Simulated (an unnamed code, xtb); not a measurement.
# Relaxing a trial structure of CH4FGaO+

The starting geometry of this gas-phase doublet has its atoms placed at random.

```yaml
atoms:
  - { symbol: C, position_ang: [0.6327, -0.6503, -0.8520] }
  - { symbol: F, position_ang: [-1.3300, -0.9825, -0.8414] }
  - { symbol: Ga, position_ang: [-0.5490, -1.6495, 0.5941] }
  - { symbol: O, position_ang: [-1.0032, 0.6362, 0.2805] }
  - { symbol: H, position_ang: [-1.5160, -1.7256, -0.5634] }
  - { symbol: H, position_ang: [-2.2662, -0.4086, 0.6928] }
  - { symbol: H, position_ang: [0.1651, -0.4427, 0.2724] }
  - { symbol: H, position_ang: [0.9120, -1.0118, 1.9262] }
```

Problem. Guess where an optimisation with r2SCAN-D4/def2-SVP ends from this start.

Solution. It ends as a structure with F2 bridging Ga3 and H5, given below by its coordinates. Distances that change by over a tenth: C1–Ga3 (2.12 → 1.90 Å), C1–H7 (1.24 → 1.09 Å), F2–Ga3 (1.77 → 2.03 Å), F2–H5 (0.81 → 0.98 Å). Contacts that open: Ga3–H5 (1.51 → 2.42 Å), Ga3–H7 (1.44 → 2.75 Å). Contacts that close: C1–O4 (2.37 → 1.36 Å), Ga3–H8 (2.08 → 1.52 Å), O4–H6 (1.69 → 0.97 Å).

The energy falls by 18.98 eV over 35 steps:

| step | E − E(last) (eV) |
| --- | --- |
| 1 | 18.982 |
| 5 | 8.480 |
| 9 | 4.661 |
| 12 | 3.598 |
| 16 | 1.878 |
| 20 | 0.961 |
| 24 | 0.467 |
| 27 | 0.185 |
| 31 | 0.032 |
| 35 | 0.000 |

Final geometry (Å):

```tsv
atom	x (Å)	y (Å)	z (Å)
C	-0.1477	0.0449	0.2237
F	-1.5495	-2.2713	0.0786
Ga	0.1923	-1.6815	0.9490
O	-1.3100	0.0672	-0.4821
H	-1.8334	-1.4334	-0.3448
H	-1.5390	0.9270	-0.8785
H	0.4258	0.9754	0.2879
H	0.8067	-2.8632	1.6753
```

From the same start GFN2-xTB ends elsewhere, differing in C1–F2 (1.34 against 2.71 Å here), C1–O4 (3.13 against 1.36 Å here), F2–Ga3 (2.69 against 2.03 Å here), F2–H5 (2.56 against 0.98 Å here), Ga3–O4 (2.07 against 2.71 Å here), O4–H5 (0.97 against 1.60 Å here).

From so rough a start the end depends on the optimiser's path, so another program may land elsewhere. No frequencies were run, so the end isn't proven a minimum. Open shells are spin-unrestricted. Run with the unnamed code, 3.8 min on 2 threads of Intel(R) Xeon(R) Platinum 8488C (Sapphire Rapids), with other jobs on the host.
